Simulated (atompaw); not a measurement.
How hard is this holmium (Ho) PAW (atompaw) potential?

```json
{"Element": "Ho (Z = 67)", "Generator": "atompaw 4.2.0.5", "Type": "PAW", "Functional": "PBE", "Relativity": "scalar-relativistic", "Frozen core": "[Kr] 4d10 4f10", "Valence charge": "11", "Reference configuration": "5s2 5p6 5d1 6s1 6p0 (charge +1)", "Partial waves": "5s (bound): rc 1.40 bohr; 6s (bound): rc 2.90 bohr; 5p (bound): rc 2.20 bohr; 6p (bound, empty): rc 2.90 bohr; 5d (bound): rc 2.90 bohr; 5d channel at 0.2 Ry: rc 2.90 bohr", "Local potential": "bessel scheme, radius 2.85 bohr", "Core correction": "smooth core density matched at 1.60 bohr", "Augmentation charge": "besselshape compensation charge, radius 2.80 bohr; PAW radius 2.90 bohr; waves and projectors: custom rrkj gramschmidtortho"}
```

The pseudo-atom Hamiltonian at the reference potential is diagonalised in spherical Bessel functions j_l(qr) that vanish at 20 bohr, with q² up to the cutoff. All-electron valence levels (Ry): 5s -4.4779, 6s -0.7105, 5p -2.6199, 6p -0.4304, 5d -0.6025.

Question: How do the lowest levels (Ry) of each channel move with the cutoff, and are there ghosts?

Answer:

```tsv
cutoff (Ry)	s #1	s #2	p #1	p #2	p #3	d #1	d #2	f #1	Σ f·Δε (mRy)
8	-4.4184	-0.7104	-2.3524	-0.4303	-0.1384	-0.5935	-0.1548	-0.0754	1733.3
10	-4.4614	-0.7105	-2.5374	-0.4303	-0.1385	-0.6006	-0.1567	-0.0754	530.0
12	-4.4734	-0.7105	-2.5982	-0.4304	-0.1385	-0.6022	-0.1576	-0.0754	139.5
15	-4.4761	-0.7105	-2.6182	-0.4304	-0.1385	-0.6023	-0.1579	-0.0754	14.2
18	-4.4766	-0.7105	-2.6194	-0.4304	-0.1385	-0.6024	-0.1579	-0.0754	6.0
21	-4.4767	-0.7105	-2.6194	-0.4304	-0.1385	-0.6025	-0.1579	-0.0754	5.6
30	-4.4771	-0.7105	-2.6199	-0.4304	-0.1385	-0.6025	-0.1579	-0.0754	2.1
35	-4.4775	-0.7105	-2.6199	-0.4304	-0.1385	-0.6025	-0.1579	-0.0754	1.2
40	-4.4777	-0.7105	-2.6199	-0.4304	-0.1385	-0.6025	-0.1579	-0.0754	0.7
45	-4.4778	-0.7105	-2.6199	-0.4304	-0.1385	-0.6025	-0.1579	-0.0754	0.5
50	-4.4778	-0.7105	-2.6199	-0.4304	-0.1385	-0.6025	-0.1579	-0.0754	0.5
400	-4.4780	-0.7105	-2.6199	-0.4304	-0.1385	-0.6025	-0.1579	-0.0754	0.0
```

Result: no extra level below or beside the all-electron valence levels (s, p, d, f tested); 10 mRy is reached at 18 Ry and 1 mRy at 40 Ry.

Run time: the atompaw run behind this took 33 s of wall time on one thread (processor not recorded).
